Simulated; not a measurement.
Reaction (ligand exchange at a Ga–F bond): `C[O][Ga]([CH3])[F]` + H₂S → `C[O][Ga]([CH3])[SH]` + H–F

Isolated molecules relaxed with PBE0-D4/def2-TZVP; ΔE leaves out vibrations. CCSD(T)/CBS adds triple-zeta CCSD(T) − MP2 to the extrapolated MP2 energy (def2 sets, frozen cores). This one scheme is used for every species. DFT in def2-TZVPP. For Ga outer-core shells are correlated without core-valence functions, which leaves a few kJ/mol of doubt a bond. Scalar relativity is left out up to krypton. Each species was taken in one conformer, which may not be the lowest.

Question: Is it downhill or uphill in electronic energy at CCSD(T)/CBS, and by how much? (Estimate.)

Answer: Computed: Downhill: ΔE = -8.5 kJ/mol.

Question: What do these levels give: B97M-V, r2SCANh-D4, CAM-B3LYP-D4, PBE, BLYP, PBE0, BHLYP, LC-ωPBE, RPA@PBE/def2-TZVPP, MP2/def2-SVP, HF/def2-QZVPP, MP2/def2-QZVPP? (An estimate is asked.)

Answer: Computed: B97M-V 3.4, r2SCANh-D4 -3.1, CAM-B3LYP-D4 6.4, PBE -2.0, BLYP 12.7, PBE0 -5.5, BHLYP 7.7, LC-ωPBE 4.0, RPA@PBE/def2-TZVPP 1.2, MP2/def2-SVP 10.9, HF/def2-QZVPP 16.0, MP2/def2-QZVPP -9.7 kJ/mol.

Largest T1 diagnostic among the species: 0.014.

Leaving LDA and LC-ωPBE aside and taking each functional with its dispersion term where it has one, the values, not all of them listed here, spread over 16.7 kJ/mol, from HSE06-D4 to CAM-B3LYP-D4. LDA lies −7.4 kJ/mol from PBE without D4. From BLYP to BHLYP (50 % exact exchange), in def2-TZVPP and without D4, ΔE moves by −5.0 kJ/mol.

Wall times of runs on species here (2 to 12 atoms): CCSD(T)/def2-SVP single point (4 runs), 0.15 to 15 s each on 2 threads, plus one NVIDIA H100 GPU for 2 of the runs; PBE0-D4/def2-TZVP vibrational analysis (4 runs), 1.2 s to 3.4 min each on 2 threads, plus one NVIDIA H100 GPU for 2 of the runs. The processor was AMD EPYC 7R13 (where recorded). Some hosts and some GPUs were shared, and the program was a development build.
